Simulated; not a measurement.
Al(CH2SiH3)3 (C3H15AlSi3). Charge 0, multiplicity 1. Geometry PBE0-D4/def2-SVP, basis def2-TZVP.

```
run  HOMO (eV)  LUMO (eV)
  A      -7.58      -1.21
  B      -6.60      -1.79
  C      -6.70      -2.08
  D      -6.55      -1.64
  E      -7.80      -1.02
  F      -6.86      -1.54
```

B3LYP takes the VWN-RPA correlation.

Problem. The runs used B3LYP, LDA (SPW92), PBE, PBE0, r2SCAN, revPBE. Estimate which is which.

Solution. A B3LYP (20 % exact exchange); B PBE (0 % exact exchange); C LDA (SPW92) (0 % exact exchange); D revPBE (0 % exact exchange); E PBE0 (25 % exact exchange); F r2SCAN (0 % exact exchange). Exact exchange lowers occupied and raises empty levels; among semilocal functionals meta-GGAs tend to open the gap a little, and such runs are hard to tell apart. The gap grows from 4.62 eV (LDA (SPW92)) to 6.78 eV (PBE0).

Run times: 6 timed runs behind this (inputs of 22 atoms) took 3.5 to 16 s of wall time each (median 8.8 s), on 4 threads of Arm Neoverse V2. For example: PBE0-D4/def2-TZVP single point, 12 s. The hosts were shared, so the times are rough. The program was a development build.
